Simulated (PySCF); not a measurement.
These compounds are isomers of formula C$_{7}$H$_{11}$FOSi.

A. SMILES CC#C/C=C(/CCF)[SiH2]O
B. `InChI=1S/C7H11FOSi/c1-4(2)6-5(3)7(6)9-10-8/h6-7H,1,3,10H2,2H3/t6-,7+/m1/s1`
C. `C=C[Si@H](/C=C\C=C\F)OC`

Spectrum 1. ¹H NMR (400 MHz, computed): δ 6.37 (br s, 1H), 6.14 (br s, 1H), 5.48 (br s, 1H), 5.22 (br s, 1H), 4.72 (m, 1H), 4.65 (m, 1H), 4.42 (m, 1H), 2.20 (m, 1H), 2.10 (s, 3H). ¹³C{¹H} NMR (computed): δ 151.0 (C), 143.1 (C), 123.2 (CH2), 118.2 (CH2), 59.1 (CH), 33.8 (CH), 27.0 (CH3).

Spectrum 2. ¹H NMR (400 MHz, computed): δ 7.08 (m, 1H), 6.69 (m, 1H), 6.51 (m, 1H), 6.42 (m, 1H), 6.19 (m, 1H), 6.15 (m, 1H), 6.08 (m, 1H), 5.53 (m, 1H), 3.89 (s, 3H). ¹³C{¹H} NMR (computed): δ 165.3 (CH), 145.9 (CH), 143.4 (CH), 140.9 (CH2), 139.7 (CH), 122.3 (CH), 53.1 (CH3).

Spectrum 3. ¹H NMR (400 MHz, computed): δ 6.28 (s, 1H), 5.26 (s, 2H), 4.78 (m, 2H), 2.62 (m, 2H), 2.20 (s, 3H), 1.67 (br s, 1H). ¹³C{¹H} NMR (computed): δ 163.2 (C), 129.7 (CH), 103.5 (C), 92.3 (CH2), 84.0 (C), 42.5 (CH2), 5.8 (CH3).

Theoretical values (PySCF): GIAO PBE0/pcSseg-1 shieldings, structure optimised with GFN2-xTB. One computed conformer, gas phase, relativity neglected, fast rotation and ring inversion assumed for equivalent nuclei.

Shifts are taken against calculated references (same method and geometry level): TMS for ¹H, ¹³C. Splittings of carbon signals by F and P are missing where no couplings were computed. Where no couplings were computed, multiplicities follow the n + 1 count of equivalent neighbours, and m marks all less simple cases (inequivalent or close neighbours, rings, F or P nearby). Shifts are as computed. Against solution values, carbons near 30 ppm lie about +3 ppm off and those near 130 ppm about +5 ppm. Of 1211 compounds with measured shifts, 218 miss one by over three times the rms of a fit or turn the order of signals round; such compounds aren't used in these exercises. OH and NH positions are gas-phase values without hydrogen bonding to other molecules.

Question: Which spectrum belongs to which compound?

Answer: 1–B, 2–C, 3–A.

- Spectrum 1 (B): 7 ¹³C signals; δC 151.0 is a fully substituted alkene carbon; δC 143.1 is a fully substituted alkene carbon.
- Spectrum 2 (C): 7 ¹³C signals; δC 145.9 is an alkene CH; δC 143.4 is an alkene CH.
- Spectrum 3 (A): 7 ¹³C signals; δC 163.2 is a fully substituted alkene carbon; δC 129.7 is an alkene CH.

Time and hardware: 3 timed runs behind this (PBE0/pcSseg-1 NMR shielding; inputs of 21 atoms) needed 61 s to 2 min of wall time each, on one thread of Arm Neoverse N1 or Arm Neoverse V1. The hosts were shared, so the times are rough.
